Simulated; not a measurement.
One elementary step

Start structure (C2H10AlN, singlet), relaxed at PBE0-D4/def2-TZVP:

```json
{"atom": "Al1", "x (Å)": "0.4127", "y (Å)": "0.5088", "z (Å)": "-0.0147"}
{"atom": "H2", "x (Å)": "0.7834", "y (Å)": "2.0036", "z (Å)": "0.4625"}
{"atom": "C3", "x (Å)": "-0.2096", "y (Å)": "0.2905", "z (Å)": "-1.8787"}
{"atom": "C4", "x (Å)": "1.4417", "y (Å)": "-0.9724", "z (Å)": "0.7959"}
{"atom": "H5", "x (Å)": "-1.2312", "y (Å)": "0.4474", "z (Å)": "2.0077"}
{"atom": "N6", "x (Å)": "-1.3793", "y (Å)": "0.3357", "z (Å)": "1.0101"}
{"atom": "H7", "x (Å)": "0.6277", "y (Å)": "0.3733", "z (Å)": "-2.5805"}
{"atom": "H8", "x (Å)": "-0.9369", "y (Å)": "1.0531", "z (Å)": "-2.1797"}
{"atom": "H9", "x (Å)": "-0.6666", "y (Å)": "-0.6893", "z (Å)": "-2.0613"}
{"atom": "H10", "x (Å)": "1.5668", "y (Å)": "-0.8644", "z (Å)": "1.8794"}
{"atom": "H11", "x (Å)": "2.4522", "y (Å)": "-1.0198", "z (Å)": "0.3751"}
{"atom": "H12", "x (Å)": "0.9877", "y (Å)": "-1.9537", "z (Å)": "0.6140"}
{"atom": "H13", "x (Å)": "-2.0310", "y (Å)": "1.0540", "z (Å)": "0.7119"}
{"atom": "H14", "x (Å)": "-1.8175", "y (Å)": "-0.5669", "z (Å)": "0.8580"}
```

The step: C₂H₇Al ([CH3][AlH][CH3]) + NH₃ → C₂H₈AlN ([CH3][Al]([CH3])[NH2]) + H₂; bonds formed: H2–H5; dative contacts that become bonds: Al1–N6; bonds broken: Al1–H2, H5–N6. Program: an electronic-structure code. Basis: def2-TZVPP and def2-QZVPP. Cores are frozen in the correlated methods. Extrapolation: Hartree–Fock as exp(−7.88 √X), correlation as X^−2.97. Energies below are by CCSD(T) at an estimated basis limit (MP2 extrapolated from triple and quadruple zeta, plus CCSD(T) − MP2 in triple zeta).

Q: What are the electronic barrier and the energy of the step, from the start structure to the end structure? (An estimate is asked for; the value comes from the calculation.)

A: By the calculation: Barrier 122.4 kJ/mol; step energy 26.7 kJ/mol (uphill); reverse barrier, their difference, 95.7 kJ/mol. Barrier and step energy count from the start structure, the reverse barrier from the end structure.

The saddle point: One imaginary mode of 1223i cm⁻¹.
```tsv
pair	start (Å)	saddle (Å)	end (Å)
Al1–N6	2.07	1.91	1.78
H2–H5	2.98	1.01	0.75
Al1–H2	1.61	1.83	2.84
H5–N6	1.01	1.39	3.05
```

Zero-point energy (harmonic, PBE0-D4): ZPE is 305.7 kJ/mol at the start and 291.6 kJ/mol at the saddle, so the barrier goes from 122.4 to 108.4 kJ/mol.

First-order rate constant out of the start structure at 498 K by transition-state theory, with harmonic vibrational free energies alone and no tunnelling: ΔA‡ = 113.6 kJ/mol, so k = (kB T/h) exp(−ΔA‡/kB T) ≈ 10^1 s⁻¹ (an order of magnitude at best: rotation, the number of equivalent paths and anharmonicity are left out).

T1 diagnostic: at most 0.011.

The step is the kind of exchange with an N–H group that builds nitride films in atomic layer and chemical vapour deposition.

Labels in which every atom is bracketed show which atoms are joined, not bond orders.

For scale, one of the runs: CCSD(T)/def2-TZVPP, 275 basis functions, launched by `dft run in.yaml --threads 4 --pin off --events-out ev --progress --plain --max-ram 9574MiB`. Hardware: 4 CPU threads of an Arm Neoverse V1, shared host. Wall time 2.8 min; peak host memory 7.4 GiB.
